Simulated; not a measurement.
Ge(OH)H3 (GeOH4). Total charge 0; singlet. Geometry relaxed at PBE-D4/def2-TZVP.

```xyz
6

Ge   -0.315   -0.080   -0.303
O     0.536    0.080    1.283
H     1.449    0.385    1.157
H     0.417   -1.116   -1.198
H    -0.362    1.294   -1.024
H    -1.725   -0.564    0.086
```

Estimate the harmonic wavenumbers at RKS PBE-D4/def2-TZVP (unscaled). Is this a minimum?

181, 589, 601, 665, 831, 837, 854, 940, 2062, 2066, 2126, 3734 cm⁻¹. Yes, no mode is imaginary beyond noise. Zero-point energy 92.6 kJ/mol. Hardware: 4 threads of Arm Neoverse V2 on a shared host. Wall time 12 s.
